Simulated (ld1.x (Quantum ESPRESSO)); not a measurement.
## Pseudopotential generation for protactinium: TM, PBE, scalar-relativistic.

ld1.x (Quantum ESPRESSO) 7.5 was run on this input:

```
&input
   title='Pa', zed=91., rel=1, dft='PBE', iswitch=3,
   config='[Rn] 5f2 6d1 7s2 7p0',
   nld=4, rlderiv=4.45, eminld=-2.0, emaxld=5.0, deld=0.02
 /
 &inputp
   pseudotype=2, tm=.true., lloc=2,
   nlcc=.true., rcore=0.90,
   file_pseudopw='Pa.UPF', file_wfcaegen='ae.wfc', file_wfcncgen='nc.wfc', file_beta='beta', file_chi='chi'
 /
4
7S  1  0   2.00   0.00  3.70  3.70  0.0
7P  2  1   0.00   0.00  4.10  4.10  0.0
5F  4  3   2.00   0.00  1.60  1.60  0.0
6D  3  2   1.00   0.00  3.15  3.15  0.0
 &test
   configts(1)='5f2 6d1 7s2 7p0'
 /
```

Command:

```bash
ld1.x < Pa.in > Pa.out
```

The program printed (shortened: banner, matrices, multipoles, cross overlaps and the repeated all-electron block are left out):

```
Program LD1 v.7.5
     --------------------------- All-electron run ----------------------------

     Pa
     scalar relativistic calculation

     atomic number is 91.00
     dft =PBE   lsd =0 sic =0 latt =0  beta=0.20 tr2=1.0E-14
     Exchange-correlation= PBE
                           (   1   4   3   4   0   0   0)
     mesh =1291 r(mesh) = 100.90107 a.u. xmin = -7.00 dx = 0.01250
     1 Ry =  13.60569312 eV, c = 137.03599908

     n l     nl                  e(Ry)          e(Ha)          e(eV)
     1 0     1S 1( 2.00)     -8309.3682     -4154.6841   -113054.7136
     2 0     2S 1( 2.00)     -1547.1086      -773.5543    -21049.4855
     2 1     2P 1( 6.00)     -1289.2158      -644.6079    -17540.6744
     3 0     3S 1( 2.00)      -389.0937      -194.5469     -5293.8897
     3 1     3P 1( 6.00)      -317.3391      -158.6695     -4317.6178
     4 0     4S 1( 2.00)       -98.3996       -49.1998     -1338.7954
     4 1     4P 1( 6.00)       -74.9632       -37.4816     -1019.9258
     3 2     3D 1(10.00)      -254.2546      -127.1273     -3459.3097
     5 0     5S 1( 2.00)       -21.6565       -10.8282      -294.6516
     5 1     5P 1( 6.00)       -14.4733        -7.2367      -196.9195
     4 2     4D 1(10.00)       -51.0837       -25.5419      -695.0297
     6 0     6S 1( 2.00)        -3.3570        -1.6785       -45.6739
     5 2     5D 1(10.00)        -6.8434        -3.4217       -93.1086
     4 3     4F 1(14.00)       -25.6422       -12.8211      -348.8803
     6 1     6P 1( 6.00)        -1.6463        -0.8231       -22.3986
     5 3     5F 1( 2.00)        -0.1726        -0.0863        -2.3489
     6 2     6D 1( 1.00)        -0.1739        -0.0869        -2.3655
     7 0     7S 1( 2.00)        -0.3059        -0.1529        -4.1615
     7 1     7P 1( 0.00)        -0.0856        -0.0428        -1.1643

     final scf error:  9.7E-15 reached in  32 iterations

     Etot =  -54411.832581 Ry,  -27205.916291 Ha, -740310.696358 eV

     Ekin =   63787.026326 Ry,   31893.513163 Ha,  867866.705416 eV
     Encl = -137565.747270 Ry,  -68782.873635 Ha,-1871677.341585 eV
     Eh   =   20292.241777 Ry,   10146.120889 Ha,  276090.014398 eV
     Exc  =    -925.353414 Ry,    -462.676707 Ha,  -12590.074588 eV

     normalization and overlap integrals

     s(1S/1S) =  1.000000  <r> =   0.0139  <r2> =    0.0003  r(max) =   0.0082
     s(2S/2S) =  1.000000  <r> =   0.0582  <r2> =    0.0040  r(max) =   0.0492
     s(2P/2P) =  1.000000  <r> =   0.0541  <r2> =    0.0036  r(max) =   0.0419
     s(3S/3S) =  1.000000  <r> =   0.1502  <r2> =    0.0258  r(max) =   0.1390
     s(3P/3P) =  1.000000  <r> =   0.1543  <r2> =    0.0276  r(max) =   0.1407
     s(4S/4S) =  1.000000  <r> =   0.3258  <r2> =    0.1197  r(max) =   0.3093
     s(4P/4P) =  1.000000  <r> =   0.3506  <r2> =    0.1395  r(max) =   0.3293
     s(3D/3D) =  1.000000  <r> =   0.1403  <r2> =    0.0230  r(max) =   0.1152
     s(5S/5S) =  1.000000  <r> =   0.6818  <r2> =    0.5194  r(max) =   0.6467
     s(5P/5P) =  1.000000  <r> =   0.7680  <r2> =    0.6617  r(max) =   0.7147
     s(4D/4D) =  1.000000  <r> =   0.3642  <r2> =    0.1526  r(max) =   0.3334
     s(6S/6S) =  1.000000  <r> =   1.5090  <r2> =    2.5431  r(max) =   1.3863
     s(5D/5D) =  1.000000  <r> =   0.9066  <r2> =    0.9337  r(max) =   0.8201
     s(4F/4F) =  1.000000  <r> =   0.3622  <r2> =    0.1539  r(max) =   0.2906
     s(6P/6P) =  1.000000  <r> =   1.8638  <r2> =    3.9117  r(max) =   1.6514
     s(5F/5F) =  1.000000  <r> =   1.6147  <r2> =    3.3747  r(max) =   1.1070
     s(6D/6D) =  1.000000  <r> =   3.3389  <r2> =   13.3847  r(max) =   2.4636
     s(7S/7S) =  1.000000  <r> =   4.1363  <r2> =   19.3408  r(max) =   3.5400
     s(7P/7P) =  1.000000  <r> =   6.1627  <r2> =   43.6164  r(max) =   5.0236

     ------------------------ End of All-electron run ------------------------

     --------------------- Generating NC pseudopotential ---------------------

      Generating local pot.: lloc=2, matching radius rcloc =   3.1500

      Computing core charge for nlcc:

       r > 0.91 : true rho core
       r < 0.91 : rho core = a sin(br)/r    a=  44.06  b=   2.73

      Integrated core pseudo-charge :  29.25

      Wfc   7S  rcut= 3.722  Using Troullier-Martins method

      Wfc   7P  rcut= 4.113  Using Troullier-Martins method

      Wfc   5F  rcut= 1.591  Using Troullier-Martins method

     ------------------- End of pseudopotential generation -------------------

     Computing logarithmic derivative in   4.46117
     Computing logarithmic derivative in   4.46117
     Computing the partial wave expansion
     R is outside the sphere for l=    0 j= 0.00
     R is outside the sphere for l=    1 j= 0.00
       no projector for channel:   2
     R is outside the sphere for l=    3 j= 0.00

     ---------------------- Testing the pseudopotential ----------------------

     Pa
     scalar relativistic calculation

     atomic number is 91.00   valence charge is  5.00
     dft =PBE   lsd =0 sic =0 latt =0  beta=0.20 tr2=1.0E-14
     mesh =1291 r(mesh) = 100.90107 xmin = -7.00 dx = 0.01250

     n l     nl             e AE (Ry)        e PS (Ry)    De AE-PS (Ry)
     4 3     5F   1( 2.00)       -0.17264       -0.17262       -0.00002
     3 2     6D   1( 1.00)       -0.17386       -0.17386        0.00000
     1 0     7S   1( 2.00)       -0.30586       -0.30586        0.00000
     2 1     7P   1( 0.00)       -0.08557       -0.08557       -0.00000

     eps = 3.6E-15  iter =  9

     Etot =  -54411.832581 Ry,  -27205.916291 Ha, -740310.696358 eV
     Etotps =   -68.768030 Ry,     -34.384015 Ha,    -935.636711 eV

     Ekin =      20.783449 Ry,      10.391724 Ha,     282.773224 eV
     Encl =     -19.705869 Ry,      -9.852935 Ha,    -268.112009 eV
     Ehrt =       7.847847 Ry,       3.923923 Ha,     106.775394 eV
     Ecxc =     -64.864826 Ry,     -32.432413 Ha,    -882.530922 eV
     (Ecc =     -60.039001 Ry,     -30.019501 Ha,    -816.872227 eV)
     Epseu=     -12.828630 Ry,      -6.414315 Ha,    -174.542398 eV

     ---------------------- End of pseudopotential test ----------------------
```

Note: ghost state, extra bound levels that the all-electron valence spectrum of the same l lacks: s at -9.2 eV. A true bound ghost makes a file unfit for plane-wave use.

Generation and configuration tests took about 4.5 s on one core of a shared server CPU.
